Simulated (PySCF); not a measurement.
# Nuclear quadrupole coupling in `C=C(C)C[N+]#CC`

C6H10N (charge +1).
Cartesian coordinates in Å at the GFN2-xTB level; atoms count from 1:
```xyz
17
C6H10N angstrom
C     -1.808    1.558   -0.870
C     -1.364    0.397   -0.421
C     -1.900   -0.321    0.773
C     -0.228   -0.321   -1.142
N      0.967   -0.107   -0.474
C      1.891    0.159    0.157
C      3.044    0.457    0.901
H     -1.400    2.042   -1.741
H     -2.623    2.066   -0.386
H     -1.107   -0.556    1.482
H     -2.365   -1.259    0.471
H     -2.649    0.283    1.276
H     -0.408   -1.400   -1.170
H     -0.110    0.053   -2.163
H      2.825    1.244    1.627
H      3.389   -0.432    1.435
H      3.840    0.800    0.235
```

Field gradients from the B3LYP/pcJ-1 density (PySCF, non-relativistic), principal values in atomic units, ordered |Vxx| ≤ |Vyy| ≤ |Vzz|:

```tsv
atom	Vxx	Vyy	Vzz
N5	-0.0098	-0.0234	0.0333
```

Q: Find the asymmetry η = (Vxx − Vyy)/Vzz and the couplings χ = eQV/h (234.96 MHz × Q in barn × V in au), with Q(14N) = 0.02044 b.

A: 
```csv
atom,environment,nucleus,η,χzz (MHz),χxx (MHz),χyy (MHz)
N5,nitrogen bonded to 2 C,14N,0.41,0.160,-0.047,-0.112
```

The tensor is traceless: Vxx + Vyy + Vzz = 0.

Q: What is Vzz at N5 in SI units (1 au = 9.71736 × 10²¹ V/m²)?

A: 0.0333 au = 0.323 × 10²¹ V/m².

Q: And the gradient at the other heavy atoms, for which no coupling is worked out here?

A: 
```
atom                      environment  Vzz (au)     η
  C1             terminal =CH2 carbon     0.350  0.21
  C2  fully substituted alkene carbon    -0.282  0.23
  C3                   allylic carbon     0.092  0.73
  C4     sp3 carbon bound to nitrogen     0.495  0.08
  C6             triply bonded carbon    -0.422  0.05
  C7                    methyl carbon     0.255  0.00
```

Were the hydrogens deuterons (Q(2H) = 0.00286 b), χzz would run from 183 kHz (H13) to 215 kHz (H8 and H9).

Isolated species at its GFN2-xTB geometry (one conformer only). GFN2-xTB bond lengths can be off by several hundredths of an ångström, more for odd bonds, and the gradients follow them. With so small a basis the couplings can be 20 % off.

These values come from a run that also computed spin–spin couplings. The run took 82 s of wall time on one thread, Arm Neoverse V1, on a shared host.
